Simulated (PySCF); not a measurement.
A GIAO shielding run with PySCF (density fitting, non-relativistic, gas phase) on `InChI=1S/C4H8BF/c1-5(2)3-4-6/h3-4H,1-2H3/b4-3-`:

```
$ OMP_NUM_THREADS=1 python probes_run.py task.json out

{"job": {"kind": "nmr", "xc": "PBE0", "basis": "STO-3G", "pop": true}, "charge": 0, "multiplicity": 1}
C     -1.211832    -0.975572     0.183051
B     -0.270744     0.268563    -0.019734
C     -0.834127     1.730045    -0.188149
C      1.283341     0.107401    -0.064673
C      1.981945    -1.022691     0.086755
F      1.425004    -2.207282     0.303718
H     -2.283527    -0.732265     0.153731
H     -1.000667    -1.755458    -0.568123
H     -0.988514    -1.459398     1.150422
H     -1.927083     1.817827    -0.111400
H     -0.372203     2.407782     0.551973
H     -0.522898     2.129583    -1.171028
H      1.918137     0.986235    -0.228130
H      3.075364    -1.103563     0.054325
```

Hardware: 1 thread of an Intel Xeon Platinum 8488C, shared host. The job also computes population analyses, field gradients.

(1) How large is the calculation?

(2) How long does it take, and how much memory does it need?

(3) And these other runs on the same molecule and hardware: GIAO shielding at B97-2/pcSseg-1; GIAO shielding at BHandHLYP/pcSseg-1; GIAO shielding at CAM-B3LYP/pcSseg-1; GIAO shielding at LC-wPBE/pcSseg-1; GIAO shielding at PBE0/6-31G; GIAO shielding at PBE0/pcSseg-1?

Results:

(1) 46 electrons, 38 basis functions and 596 auxiliary functions.

(2) 2.9 s of wall time, with 13 SCF cycles and 5 response iterations; peak memory 0.45 GiB. Times on a shared host scatter by some tens of per cent.

(3) B97-2/pcSseg-1: 142 functions, 10 s; BHandHLYP/pcSseg-1: 142 functions, 9.9 s; CAM-B3LYP/pcSseg-1: 142 functions, 14 s; LC-wPBE/pcSseg-1: 142 functions, 19 s; PBE0/6-31G: 70 functions, 5.6 s; PBE0/pcSseg-1: 142 functions, 10 s.
